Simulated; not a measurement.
Results of a calculation; reference values are marked as such.
Species: the francium ion Fr32+. Configuration: [Kr] 4d10 4f9 (the NIST ground configuration). Code: a radial shooting solver on a logarithmic mesh with Libxc functionals. Model: non-relativistic Kohn-Sham, PBE, spin-polarised, spherical densities, point nucleus; open shells are filled with parallel spins first (spin-orbit coupling, left out, can overturn this in heavy ions); relativity is left out, which matters for an element this heavy.

Normalised radial functions P(r) = r R(r), r in bohr:

```
   r/bohr * 4s down (the largest magnitude, 1.88, reaches the edge; | marks zero)
0.0007354                             |*
0.0009424                             | *
 0.001198                             | *
 0.001523                             |  *
 0.001952                             |  *
 0.002481                             |   *
 0.003154                             |    *
 0.004042                             |    *
 0.005138                             |     *
 0.006531                             |      *
 0.008303                             |      *
  0.01064                             |      *
  0.01353                             |     *
   0.0172                             |   *
  0.02204                             *
  0.02801                         *   |
  0.03561                    *        |
  0.04563                  *          |
  0.05801                  *          |
  0.07375                        *    |
   0.0945                             |     *
   0.1201                             |              *
   0.1527                             |               *
   0.1957                             |     *
   0.2488                 *           |
   0.3163   *                         |
   0.4053  *                          |
   0.5152           *                 |
    0.655                     *       |
   0.8394                           * |
    1.067                             *
```

4s down: eigenvalue -1853.8 eV, 3 radial nodes at r = 0.0221, 0.0830, 0.213 bohr, <r> = 0.381 bohr, 90 % of the charge inside 0.540 bohr.

The calculation behind this needed 0.17 s of wall time on one thread (processor not recorded).
